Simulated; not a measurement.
PBE against PBE0 for SiHCl3. Each level is taken at its own relaxed geometries (where no basis is named, def2-TZVP; DFT functionals carry a dispersion term only where D3 is named).

The structure compared is the lowest at PBE0 among those that both levels reach and that pass the checks made (modes over 15 cm⁻¹, clear bonding, no singlet with degenerate open orbitals and, where defined, T1 under 0.022 for singlets or 0.03 for open shells and <S²> within 0.1 of the pure value). Its geometry at PBE0:

```xyz
5

Si     0.0063    -0.0043     0.1106
Cl    -1.2696    -1.4396    -0.5484
Cl    -0.6749     1.8224    -0.4565
Cl     1.8490    -0.3180    -0.6818
H      0.0892    -0.0605     1.5761
```
Charge 0, spin multiplicity 1.

| quantity | PBE | r2SCAN | B3LYP (VWN5) | PBE0 | PBE − PBE0 |
|---|---|---|---|---|---|
| mean Cl–Si bond of the singlet (Å) | 2.047 | 2.033 | 2.044 | 2.030 | +0.017 |
| mean Si–H bond of the singlet (Å) | 1.479 | 1.468 | 1.465 | 1.469 | +0.010 |
| highest mode of the singlet (cm⁻¹) | 2237 | 2304 | 2310 | 2309 | -72 |
| harmonic zero-point energy of the singlet (kcal/mol) | 8.54 | 8.85 | 8.80 | 8.87 | -0.33 |

Singlets are unrestricted at PBE, r2SCAN, B3LYP (VWN5), PBE0. Only some starts were tried; other isomers or loose complexes may lie lower. Multiplicity 3 is left out (borderline bonding at PBE0). Multiplicity 5 is left out (unconverged or unlike at the two levels, or too high above the lowest end found). Modes are matched by rank, not by symmetry. 

PBE0 is itself an approximate functional, so these are differences between two approximations. Differences are taken before rounding.
Bonds are judged by distance (1.2 times the sum of covalent radii, 1.32 for bridging hydrogen, 1.5 where pieces are held stiffly; atoms across a flat four-ring of two O, N, S or halogen bridges, and doubly bridged s-block atoms, are not joined).
